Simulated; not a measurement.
Values are calculated unless marked as measured or tabulated.
Species: the californium ion Cf57+. Configuration: [Kr] 4d5. Level of theory: Dirac Kohn-Sham, BLYP, spin-unpolarised, spherical densities, point nucleus; open shells are shared between the two j in proportion to 2j + 1 (a radial shooting solver on a logarithmic mesh with Libxc functionals).

Radial electron density D(r) = 4 pi r^2 rho(r):

r (bohr),D(r) (e/bohr)
0.002048,73.64
0.002645,93.55
0.003389,114.2
0.004378,134.6
0.00561,150.0
0.007247,157.9
0.009287,155.8
0.012,146.0
0.01537,137.8
0.01986,142.1
0.02545,162.7
0.03287,186.8
0.04212,188.9
0.05441,165.0
0.06973,150.7
0.09007,169.2
0.1154,174.4
0.1491,122.7
0.1911,74.85
0.2468,71.32
0.3163,56.41
0.4086,20.19
0.5236,2.894
0.6763,0.1218
0.8667,0.001454

D(r) has 4 maxima, at r = 0.00773, 0.0380, 0.106, 0.251 bohr, and minima at 0.0164, 0.0686, 0.217 bohr, inside which lie 2.10, 10.89, 29.64 electrons.

Run time: the calculation behind this took 0.11 s of wall time on one thread (processor not recorded).
